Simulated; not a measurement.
Fractional charge and spin in the 6s shell of radon: the spin-up occupation runs from 0 to 1 and the spin-down occupation from 0 to 1; the fullest corner is Rn, [Xe] 4f14 5d10 6p6 6s(up 1, down 1). Calculated with a radial shooting solver on a logarithmic mesh with Libxc functionals: scalar-relativistic Kohn-Sham, PBE, spin-polarised, spherical densities, point nucleus. Energy (eV) minus the two flat planes that join the four corners (they meet along the diagonal where the two added fractions sum to one electron); zero is where a piecewise linear energy would lie.

down \ up,0,0.5,1
0,0.000,-1.296,0.000
0.5,-1.296,0.195,-1.185
1,0.000,-1.185,0.000

Corners above the fullest one (they belong to Rn+ and the next ion): (up 1, down 0) 26.529 eV, (up 0, down 1) 26.529 eV, (up 0, down 0) 63.777 eV. With half an added electron in each spin the energy lies 0.195 eV from the planes, and with half an added electron in spin up alone -1.296 eV. The planes are only a guide here: the flat-plane condition holds for ground states with one frontier orbital, while this shell lies below other occupied shells, so the corners above the fullest one are inner-hole states and not the ground states of those ions.

Timing: 6 timed runs behind this took 0.41 to 5.9 s of wall time each (median 0.42 s), on one thread (processor not recorded).
